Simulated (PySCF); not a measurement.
Species: C₃H₄F₃PSe.
Structure used (PBE0-D3(BJ)/def2-SVP), in Å, numbered top down from 1:
```xyz
12
C3H4F3PSe angstrom
F     -1.6837   -1.7196   -0.4584
C     -1.3199   -0.4485   -0.6123
F     -2.4320    0.2959   -0.5628
F     -0.8000   -0.3078   -1.8315
C     -0.3600   -0.0274    0.4619
C      0.5574    1.1684    0.2182
P      1.4253   -0.4126    0.3890
Se     2.5122   -1.4699   -1.0236
H     -0.8189   -0.1086    1.4532
H      0.6392    1.9304    0.9993
H      0.5561    1.5627   -0.8038
H      1.7646   -0.4914    1.7614
```

Computed with PySCF at PBE0/pcSseg-1 and PBE0/def2-SVPD, non-relativistic, on one gas-phase PBE0-D3(BJ)/def2-SVP geometry that isn't relaxed in the solvent. The solvent is an IEF-PCM continuum (cavity from Bondi-type radii × 1.2). Specific hydrogen bonds and non-electrostatic terms are outside this model. Spin–orbit coupling is left out although an atom past zinc is present.

Gas phase at PBE0/pcSseg-1: HOMO -6.56 eV, LUMO -0.65 eV, dipole 4.27 D.

Problem. What does the continuum do to the energy, the frontier levels and the dipole at PBE0/pcSseg-1 in tetrahydrofuran and methanol?

Solution. 
```json
{"solvent": "tetrahydrofuran", "ε": "7.426", "E(solvent) − E(gas) (kJ/mol)": "-29.66", "polarisation term (kJ/mol)": "-37.24", "distortion of the solute (kJ/mol)": "7.58", "HOMO (eV)": "-6.59", "LUMO (eV)": "-0.45", "dipole (D)": "5.97"}
{"solvent": "methanol", "ε": "32.61", "E(solvent) − E(gas) (kJ/mol)": "-36.17", "polarisation term (kJ/mol)": "-47.65", "distortion of the solute (kJ/mol)": "11.48", "HOMO (eV)": "-6.62", "LUMO (eV)": "-0.43", "dipole (D)": "6.37"}
```

The first energy column is the sum of the next two and covers electrostatics alone. From tetrahydrofuran to methanol the lowering changes by a factor 1.22, Onsager's factor (ε − 1)/(2ε + 1) by 1.18 and ε itself by 4.4.

Problem. Which radius a makes the point-dipole formula ΔE = −[(ε − 1)/(2ε + 1)]·μ²/a³ give the value in methanol, with the gas-phase dipole?

Solution. μ = 1.681 au and |ΔE| = 0.01378 Eh give a = 2.44 Å; the farthest nucleus lies 3.08 Å from the centroid of the nuclei, so such a sphere wouldn't even hold the nuclei. The formula assumes a rigid point dipole at the centre of a sphere.

Problem. Give the dipole vector in the frame of the coordinates (D, pointing from negative to positive charge), gas and methanol.

Solution. Gas (-0.40, 2.54, 3.41), solvent (-1.08, 3.70, 5.07). Its length changes by +49 % and its direction by 4°.

Problem. Which Hirshfeld charges (PBE0/pcSseg-1) respond most in methanol (means over atoms taken as equivalent)?

Solution. 
```json
{"atoms": "Se8", "environment": "selenium bonded to P", "gas (e)": "-0.248", "solvent (e)": "-0.344", "change": "-0.096"}
{"atoms": "H12", "environment": "P–H hydrogen", "gas (e)": "+0.025", "solvent (e)": "+0.056", "change": "+0.031"}
{"atoms": "P7", "environment": "phosphorus bonded to 2 C, Se and H", "gas (e)": "+0.256", "solvent (e)": "+0.277", "change": "+0.021"}
{"atoms": "H9", "environment": "methine hydrogen", "gas (e)": "+0.061", "solvent (e)": "+0.080", "change": "+0.019"}
{"atoms": "H10", "environment": "methylene hydrogen", "gas (e)": "+0.064", "solvent (e)": "+0.081", "change": "+0.017"}
{"atoms": "C6", "environment": "sp3 carbon bound to phosphorus", "gas (e)": "-0.112", "solvent (e)": "-0.098", "change": "+0.014"}
```

Problem. Which Mayer bond orders change most in methanol?

Solution. 
```
  bond  length (Å)    gas  solvent  change
P7–Se8       2.072  1.597    1.475  -0.122
 P7–C5       1.828  0.819    0.846  +0.027
 C6–P7       1.812  0.875    0.901  +0.026
 C5–H9       1.095  0.915    0.906  -0.009
 C2–F4       1.333  1.013    1.004  -0.009
C6–H10       1.094  0.932    0.925  -0.007
 F1–C2       1.331  1.017    1.010  -0.007
C6–H11       1.095  0.930    0.924  -0.006
```

Gas phase at PBE0/def2-SVPD: HOMO -6.60 eV, LUMO -0.84 eV, dipole 4.35 D.

Problem. What does the continuum do to the energy, the frontier levels and the dipole at PBE0/def2-SVPD in methanol?

Solution. 
| solvent | ε | E(solvent) − E(gas) (kJ/mol) | polarisation term (kJ/mol) | distortion of the solute (kJ/mol) | HOMO (eV) | LUMO (eV) | dipole (D) |
| --- | --- | --- | --- | --- | --- | --- | --- |
| methanol | 32.61 | -36.74 | -49.32 | 12.58 | -6.67 | -0.66 | 6.62 |

Problem. How does the static polarisability (PBE0/def2-SVPD, frozen core, with the continuum's full static response) change?

Solution. 
```
  medium  isotropic (au)  principal values (au)  ⟨r²⟩ of the electrons (bohr²)
     gas            92.7      75.8, 82.2, 120.1                         1744.0
methanol           132.8    111.7, 116.2, 170.4                         1744.4
```

The isotropic value in methanol is 1.43 times the gas-phase one; no cavity-field correction is applied. ⟨r²⟩ is taken about the centre of nuclear charge.

Wall time of the runs with 12 atoms in the input: PBE0/pcSseg-1 NMR shielding (3 runs), 26 to 29 s each; TDDFT PBE0/def2-SVPD (2 runs), 39 s to 2.2 min each. They ran on one thread of Arm Neoverse V2. Each time covers all that its run computed. The hosts were shared, so the times are rough.
